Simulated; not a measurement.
Reactions of `OBC(F)[SiH3]`.

Program: an electronic-structure code. Geometries: PBE0-D4/def2-TZVP. ΔE: electronic, gas phase. CCSD(T)/CBS adds triple-zeta CCSD(T) − MP2 to the extrapolated MP2 energy (def2 sets, frozen cores). This one scheme is used for every species. Functionals use def2-TZVPP. B3LYP here is the variant with VWN-RPA as its local correlation; programs differ in this. def2 core potentials past Kr. For Br, Cd, Ga, Te outer-core shells are correlated without core-valence functions, which leaves a few kJ/mol of doubt a bond. Scalar relativity is left out up to krypton. One conformer a species, not always the lowest.

```json
{"reaction": "`OBC(F)[SiH3]` + silanol → disiloxane + `OBCF`", "B2PLYP (kJ/mol)": "-118", "CCSD/CBS(def2) (kJ/mol)": "-119", "B3LYP-D4 (kJ/mol)": "-115"}
{"reaction": "`OBC(F)[SiH3]` + `OBF` → `OBOBF` + `FC[SiH3]`", "B2PLYP (kJ/mol)": "-104", "CCSD/CBS(def2) (kJ/mol)": "-103", "B3LYP-D4 (kJ/mol)": "-102"}
{"reaction": "`OBC(F)[SiH3]` + `[F][AlH2]` → `O[BH][AlH][F]` + `FC[SiH3]`", "B2PLYP (kJ/mol)": "48", "CCSD/CBS(def2) (kJ/mol)": "48", "B3LYP-D4 (kJ/mol)": "49"}
{"reaction": "`OBC(F)[SiH3]` + `C=N[SiH2]N` → `C=N[SiH2]N[SiH3]` + `OBCF`", "B2PLYP (kJ/mol)": "-65", "CCSD/CBS(def2) (kJ/mol)": "-67", "B3LYP-D4 (kJ/mol)": "-64"}
{"reaction": "`OBC(F)[SiH3]` + `[NH2][Cd][OH]` → `[NH2][Cd][O][SiH3]` + `OBCF`", "B2PLYP (kJ/mol)": "-124", "CCSD/CBS(def2) (kJ/mol)": "-123", "B3LYP-D4 (kJ/mol)": "-118"}
{"reaction": "`OBC(F)[SiH3]` + `OCS` → `OCS[SiH3]` + `OBCF`", "B2PLYP (kJ/mol)": "-71", "CCSD/CBS(def2) (kJ/mol)": "-71", "B3LYP-D4 (kJ/mol)": "-70"}
{"reaction": "`OBC(F)[SiH3]` + `N#CO` → `N#COC(F)[SiH3]` + `BO`", "B2PLYP (kJ/mol)": "68", "CCSD/CBS(def2) (kJ/mol)": "73", "B3LYP-D4 (kJ/mol)": "69"}
{"reaction": "`OBC(F)[SiH3]` + H₂O → `OBO` + `FC[SiH3]`", "B2PLYP (kJ/mol)": "-134", "CCSD/CBS(def2) (kJ/mol)": "-126", "B3LYP-D4 (kJ/mol)": "-129"}
{"reaction": "`OBC(F)[SiH3]` + `[OH][GaH][Br]` → `[SiH3][O][GaH][Br]` + `OBCF`", "B2PLYP (kJ/mol)": "-111", "CCSD/CBS(def2) (kJ/mol)": "-113", "B3LYP-D4 (kJ/mol)": "-108"}
{"reaction": "`OBC(F)[SiH3]` + H₂Te → `FC([SiH3])[TeH]` + `BO`", "B2PLYP (kJ/mol)": "45", "CCSD/CBS(def2) (kJ/mol)": "43", "B3LYP-D4 (kJ/mol)": "44"}
```

Task: Give the CCSD(T)/CBS values in the same order. (An estimate is asked.)

Result: The calculation gave: -114, -100, 48, -65, -118, -71, 72, -124, -109, 38 kJ/mol.

Largest T1 diagnostic: 0.016, for `[NH2][Cd][OH]`.

Wall times of runs on species here (3 to 13 atoms): PBE0-D4/def2-TZVPP single point (24 runs), 0.2 to 4.9 s each on 2 to 4 threads; B3LYP-D4/def2-TZVPP single point (24 runs), 0.25 to 7 s each on 2 to 4 threads; PBE0-D4/def2-TZVP relaxation (24 runs), 0.8 s to 2.7 min each on 2 to 4 threads; CCSD(T)/def2-TZVPP single point (24 runs), 0.3 s to 4 min each on 2 to 4 threads, plus one NVIDIA H100 GPU for one of the runs; PBE0-D4/def2-TZVP vibrational analysis (21 runs), 0.8 s to 3.5 min each on 2 to 4 threads. They ran on various AMD EPYC, Arm Neoverse and Intel Xeon processors (where recorded). Some hosts and some GPUs were shared, and the program was a development build.
